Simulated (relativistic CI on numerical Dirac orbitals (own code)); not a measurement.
Radial parameters of At³⁷⁺

Method of calculation: Dirac-Coulomb-Breit CI, orbitals from a KLI potential per configuration, model QED (radiative potential, 1s self-energy scaled to tabulated hydrogen-like ionisation energies), unscaled Slater integrals (own radial code, finite nucleus).

Slater integrals F^k, G^k are unscaled and averaged over j, outside the closed core [Ar] 3d10; ζ comes from projecting the Hamiltonian with its Breit term on Σ l·s of the shell.

- 4s²4p⁶4d¹⁰4f²: F^2(4f,4f) = 308730, F^4(4f,4f) = 202070, F^6(4f,4f) = 148050, ζ(4f) = 20908 cm⁻¹; <r>(4f) = 0.3429, <r^2>(4f) = 0.1339 (bohr units).
- 4s²4p⁶4d⁹4f³: ζ(4d) = 109320, F^2(4f,4f) = 308230, F^4(4f,4f) = 201720, F^6(4f,4f) = 147780, F^2(4d,4f) = 276040, F^4(4d,4f) = 179500, G^1(4d,4f) = 284600, G^3(4d,4f) = 195870, G^5(4d,4f) = 143800, ζ(4f) = 20738 cm⁻¹; <r>(4d) = 0.3649, <r^2>(4d) = 0.1524, <r>(4f) = 0.3434, <r^2>(4f) = 0.1343 (bohr units).
- 4s²4p⁶4d¹⁰4f5s: ζ(4f) = 21311, G^3(4f,5s) = 39755 cm⁻¹; <r>(4f) = 0.3405, <r^2>(4f) = 0.132, <r>(5s) = 0.6182, <r^2>(5s) = 0.4265 (bohr units).

Averages of the first 10 configurations, taken without configuration mixing, which lowers the lowest level and can move excited configurations by several eV; other configurations of the list can lie among them:

```
 Configuration  Parity  States  Average energy above the lowest level (eV)
 4s²4p⁶4d¹⁰4f²    even      91                                        14.1
  4s²4p⁶4d⁹4f³     odd    3640                                       297.6
4s²4p⁶4d¹⁰4f5s     odd      28                                       303.1
 4s²4p⁵4d¹⁰4f³    even    2184                                       604.5
4s²4p⁶4d¹⁰4f5p    even      84                                       407.5
 4s²4p⁶4d¹⁰5s²    even       1                                       606.2
  4s4p⁶4d¹⁰4f³     odd     728                                       860.3
4s²4p⁶4d¹⁰5s5p     odd      12                                       707.0
4s²4p⁶4d¹⁰4f5d     odd     140                                       533.8
4s²4p⁶4d⁹4f²5s    even    1820                                       583.4
```

Time and hardware: the calculation behind this took 2 s of wall time on one thread (processor not recorded).
